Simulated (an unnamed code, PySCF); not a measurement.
Reaction R1 + 2 R2 → P1, each structure at its B3LYP-D3(BJ)/def2-SVP stationary point, reached from a drawn start (curvature not checked).
R1: H6O7Si2 (SMILES O[Si](O)(O)O[Si](O)(O)O), charge 0, multiplicity 1.
P1, F2H8O7Si2 (SMILES F.F.O[Si](O)(O)O[Si](O)(O)O) (charge 0, multiplicity 1):
| atom | x (Å) | y (Å) | z (Å) |
|---|---|---|---|
| O | 3.0205 | 0.1045 | 0.4284 |
| Si | 1.5604 | -0.6435 | 0.4615 |
| O | 1.4489 | -1.7527 | -0.7476 |
| O | 1.2933 | -1.1787 | 1.9753 |
| O | 0.4076 | 0.5637 | 0.1065 |
| Si | -1.1171 | 0.5356 | -0.5132 |
| O | -1.4978 | 1.9926 | -1.1340 |
| O | -1.1157 | -0.7566 | -1.5468 |
| O | -2.2617 | 0.1765 | 0.6616 |
| H | 3.5746 | -0.1017 | -0.3329 |
| H | 0.6122 | -1.7351 | -1.2412 |
| H | 0.3928 | -1.5205 | 2.1304 |
| H | -0.7143 | 2.5563 | -1.2976 |
| H | -1.9490 | -1.0348 | -1.9460 |
| H | -2.6805 | 0.9372 | 1.0870 |
| F | 1.0690 | 2.8060 | -1.0035 |
| H | 1.0987 | 2.0320 | -0.4536 |
| F | -1.3350 | -1.8718 | 1.8487 |
| H | -1.8072 | -1.1091 | 1.5172 |
R2, HF (SMILES F) (charge 0, multiplicity 1):
```xyz
2

F      0.000     0.000     0.462
H      0.000     0.000    -0.462
```

P less R. No zero-point or thermal terms. One arrangement of each flexible species, with no search for the lowest. No counterpoise correction.

Correlated levels freeze the cores.

Codes used: unnamed code; PySCF for the D3/D4 terms. All values are computed, each at the level named.

| level | reaction energy (eV) |
|---|---|
| HF/cc-pV(D+d)Z | -0.781 |
| PBE-D3(BJ)/def2-TZVPP | -1.046 |
| BLYP/def2-TZVPP | -0.740 |
| r2SCAN/def2-TZVPP | -0.960 |
| wB97M-V/def2-TZVPP | -0.931 |
| MP2/cc-pV(D+d)Z | -1.262 |
| MP2/cc-pV(Q+d)Z | [?] |
| CCSD/cc-pV(D+d)Z | [?] |
| CCSD(T)/cc-pV(D+d)Z | [?] |

Q: Complete the blanks.

A: 
- MP2/cc-pV(Q+d)Z, reaction energy (eV): -0.833
- CCSD/cc-pV(D+d)Z, reaction energy (eV): -1.155
- CCSD(T)/cc-pV(D+d)Z, reaction energy (eV): -1.226
